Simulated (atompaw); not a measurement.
# Plane-wave convergence, PAW (atompaw) potential for Nb

atompaw 4.2.0.5 input, output lines left out:

```
Nb 41
LDA-PW scalarrelativistic loggrid 1500 logderivrange -7 5 301
5 5 4 0 0 0
5 0 0
5 1 0
4 2 4
0 0 0
c
c
c
v
v
c
c
v
v
c
v
2
2.45 1.80 1.75 1.60
n
n
y
-0.1
n
custom polynom gramschmidtortho sinc
bessel
1.70
1.55
1.35
2.20
2.45
2.45
```

The pseudo-atom Hamiltonian at the reference potential is diagonalised in spherical Bessel functions j_l(qr) that vanish at 20 bohr, with q² up to the cutoff. All-electron valence levels (Ry): 4s -4.7746, 5s -0.7148, 4p -3.0236, 5p -0.4345, 4d -0.7017.

How do the lowest levels (Ry) of each channel move with the cutoff, and are there ghosts?

| cutoff (Ry) | s #1 | s #2 | s #3 | p #1 | p #2 | p #3 | d #1 | f #1 | Σ f·Δε (mRy) |
| --- | --- | --- | --- | --- | --- | --- | --- | --- | --- |
| 8 | -4.6915 | -0.6968 | -0.1979 | -1.5027 | -0.3758 | -0.1230 | -0.6132 | -0.0585 | 9645.2 |
| 15 | -4.7726 | -0.7143 | -0.2018 | -2.9529 | -0.4342 | -0.1342 | -0.7004 | -0.0585 | 433.2 |
| 21 | -4.7742 | -0.7147 | -0.2019 | -3.0170 | -0.4343 | -0.1343 | -0.7011 | -0.0585 | 42.3 |
| 35 | -4.7746 | -0.7148 | -0.2019 | -3.0224 | -0.4344 | -0.1343 | -0.7016 | -0.0585 | 7.0 |
| 45 | -4.7746 | -0.7148 | -0.2019 | -3.0233 | -0.4345 | -0.1343 | -0.7017 | -0.0585 | 1.6 |
| 60 | -4.7746 | -0.7148 | -0.2019 | -3.0235 | -0.4345 | -0.1343 | -0.7017 | -0.0585 | 0.3 |
| 400 | -4.7746 | -0.7148 | -0.2019 | -3.0236 | -0.4345 | -0.1343 | -0.7017 | -0.0585 | 0.0 |

Result: no extra level below or beside the all-electron valence levels (s, p, d, f tested); 10 mRy is reached at 30 Ry and 1 mRy at 50 Ry.

Cost: the atompaw run behind this took 2.2 s (wall time) on one thread (processor not recorded).
